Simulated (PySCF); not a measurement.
C2H5BS2Si.
Bonds: C1–C2 (double), C2–Si3, Si3–S4, S4–B5, B5–S6, C2–S6. Hydrogens: H7, H8 on C1; H9, H10 on Si3; H11 on B5.

Theory: PBE0-D3(BJ)/def2-SVP geometry optimisation, gas phase (PySCF).

Question: List the bond lengths, angles and torsions at this level.

Answer: 
| bond | length (Å) |
| --- | --- |
| C1=C2 | 1.340 |
| C2–Si3 | 1.884 |
| Si3–S4 | 2.159 |
| S4–B5 | 1.799 |
| B5–S6 | 1.789 |
| C2–S6 | 1.775 |
| C1–H7 | 1.095 |
| C1–H8 | 1.095 |
| Si3–H9, Si3–H10 | 1.492 |
| B5–H11 | 1.203 |

Bonds in one row agree within 0.01 Å and their mean is given. A selection of angles:
| angle | degrees |
| --- | --- |
| C2–C1–H7 | 122.2 |
| C2–C1–H8 | 121.0 |
| H7–C1–H8 | 116.8 |
| C1–C2–Si3 | 124.1 |
| C1–C2–S6 | 120.8 |
| Si3–C2–S6 | 115.1 |
| C2–Si3–S4 | 103.0 |
| C2–Si3–H9 | 111.9 |
| S4–Si3–H9 | 110.1 |
| S4–Si3–H10 | 110.9 |
| H9–Si3–H10 | 108.8 |
| Si3–S4–B5 | 95.7 |
| S4–B5–S6 | 124.0 |
| S4–B5–H11 | 119.0 |
| S6–B5–H11 | 117.0 |
| C2–S6–B5 | 101.9 |

Torsions: C1–C2–Si3–S4 -174° (antiperiplanar); C2–Si3–S4–B5 -5° (synperiplanar); Si3–S4–B5–S6 2° (synperiplanar); S4–B5–S6–C2 1° (synperiplanar); C1–C2–S6–B5 176° (antiperiplanar). The mirror-image conformer, all signs reversed, is as good.

Si3 (SiH2 silicon) is distorted tetrahedral (angles from 103.0° to 112.0°). S6 (sulfur bonded to B and C) is bent (angle 101.9°). B5 (three-coordinate boron) is planar (angles 124.0°, 119.0° and 117.0°, sum 360.0°, 0.00 Å off the plane of its three neighbours). The 5-membered ring C2–Si3–S4–B5–S6 has internal angles of 95.7° to 124.0° (sum 540°, against 540° for a flat polygon); it is slightly puckered (a soft mode that the optimisation may not have finished), 0.03 Å rms from its mean plane, widest ring torsion 6°.

Point group: near Cs, missed by 0.22 Å at most; the miss may be what the optimiser left on a soft mode. No frequency check.

Time: 37 s; peak memory 0.51 GiB. Hardware: one thread, Arm Neoverse V1 (aarch64) (shared host). That covers the optimisation of the geometry.
